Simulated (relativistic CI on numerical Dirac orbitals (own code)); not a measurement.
Calculated at this level of theory: Dirac-Coulomb-Breit CI, separate exchange-only KLI orbitals for each configuration, a model potential for QED, unscaled Slater integrals (own radial code, finite nucleus).

Configuration list (outside the closed core [Ne]): 3s, 3p, 3d, 4s, 4p, 4d, 4f, 5s, 5p, 5d, 5f, 5g, 6s, 6p, 6d, 7s, 7p. Levels of other configurations are missing.

At this charge energies of transitions that change n are usually good to better than 1 %, and those within a shell (Δn = 0) to a few per cent.

Outline of the computed level scheme of Ds C. Lowest level of each configuration: 3s 2S_1/2 at 0.0 eV; 3p 2P°_1/2 at 299.4 eV; 3d 2D_3/2 at 3384.1 eV; 4s 2S_1/2 at 9054.4 eV; 4p 2P°_1/2 at 9174.4 eV; 4d 2D_3/2 at 10421.5 eV; 4f 2F°_5/2 at 10697.2 eV; 5s 2S_1/2 at 12999.8 eV; 5p 2P°_1/2 at 13058.6 eV.

Some strong electric-dipole decays among the lowest 15 levels: 4f 2F°_5/2 → 3d 2D_3/2 (1.4e+15 s⁻¹); 4f 2F°_7/2 → 3d 2D_5/2 (1.4e+15 s⁻¹); 4d 2D_5/2 → 3p 2P°_3/2 (6.8e+14 s⁻¹); 4p 2P°_1/2 → 3s 2S_1/2 (5.1e+14 s⁻¹); 4s 2S_1/2 → 3p 2P°_3/2 (4.5e+14 s⁻¹); 4d 2D_3/2 → 3p 2P°_1/2 (3.8e+14 s⁻¹); 5p 2P°_1/2 → 3s 2S_1/2 (2.6e+14 s⁻¹); 5s 2S_1/2 → 3p 2P°_3/2 (1.9e+14 s⁻¹).

Timing: the run behind this took 1.5 s on one thread (processor not recorded).
